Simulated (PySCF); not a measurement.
Structure problem from calculated spectra and properties.

Elements present: C, H, S and Si. Monoisotopic mass: 152.0116 u.

| Property | Result |
| --- | --- |
| Rotational structure | rotational constants A, B, C: 3.019, 0.442, 0.389 GHz [GFN2-xTB] |
| 13C NMR | chemical shifts (computed TMS as zero) by class: 241.5 (1 C), 173.7 (1 C), 135.4 (1 C), 110.8 (1 C), 104.1 (1 C), 45.9 (1 C), 21.1 (1 C) ppm [GIAO PBE0/pcSseg-1] |
| NMR, other nuclei | isotropic shieldings of nuclei other than C and H, by class: 381 (1 Si), -711 (1 S) ppm [GIAO PBE0/pcSseg-1] |
| 1H NMR | chemical shifts (computed TMS as zero) by class: 7.49 (1 H), 5.15 (2 H), 3.15 (3 H), 2.07 (2 H) ppm [GIAO PBE0/pcSseg-1] |
| Dipole | 4.27 D [PBE0/pcSseg-1] |

The electronic properties come from PySCF, for the isolated species, density fitting. Levels stand in brackets. Isolated species at its GFN2-xTB geometry, gas phase. NMR values are class means; diastereotopic atoms form classes of their own.

Problem. Which formula fits the mass and the elements?

Solution. C7H8SSi (calculated 152.0116). No other formula that holds each of these elements comes within 0.0003 u with a fitting electron parity and a possible valence count.

Problem. Give a SMILES that accounts for the data.

Solution. Numbering: `[CH3:1][C:2](=[S:3])[C:4]#[C:5][C:6]1=[CH:7][CH2:8][SiH2:9]1`. Its formula, C7H8SSi, gives 5 degrees of unsaturation: 1 ring and 4 π bonds in the structure found. 7 carbons fall into 7 classes; from least to most shielded: thiocarbonyl carbon [C2] (241.5 ppm), alkene CH carbon [C7] (173.7 ppm), fully substituted alkene carbon [C6] (135.4 ppm), alkyne carbon [C5] (110.8 ppm), alkyne carbon [C4] (104.1 ppm), methyl carbon [C1] (45.9 ppm), ring sp3 carbon bound to silicon [C8] (21.1 ppm). Hydrogen classes from least to most shielded: 1 H on an alkene CH carbon, C7 (7.49 ppm), 2 H on an SiH2 silicon, Si9 (5.15 ppm), 3 H on a methyl carbon, C1 (3.15 ppm), 2 H on an sp3 carbon bound to silicon, C8 (2.07 ppm). The other shieldings belong to: 381 ppm, SiH2 silicon [Si9]; -711 ppm, thiocarbonyl sulfur [S3]. By its constants the optimised geometry is an asymmetric top. Structure: `CC(=S)C#CC1=CC[SiH2]1`. Computed isomers that give other values at the same levels: `C#CC1(C#C)C[SiH2]CS1` (13C chemical shifts (computed TMS as zero) by class: 87.5 (2 C), 80.2 (2 C), 45.7 (1 C), 33.0 (1 C), 16.6 (1 C) ppm); `C#CC#C[C@H]1C[SiH2]CS1` (13C chemical shifts (computed TMS as zero) by class: 80.5 (1 C), 78.7 (1 C), 76.4 (1 C), 73.5 (1 C), 43.7 (1 C), 23.7 (1 C), 13.1 (1 C) ppm); `C#C[SiH2]/C(C#C)=C\SC` (13C chemical shifts (computed TMS as zero) by class: 169.7 (1 C), 112.4 (1 C), 103.9 (1 C), 89.4 (1 C), 87.4 (1 C), 85.0 (1 C), 22.4 (1 C) ppm). The assignments are read from this structure; whether some other isomer fits the data as well wasn't checked.

Run times: 4 timed runs behind this (PBE0/pcSseg-1 NMR shielding; inputs of 17 atoms) took 24 to 71 s of wall time each, on one thread of various AMD EPYC and Arm Neoverse processors. The hosts were shared, so the times are rough.
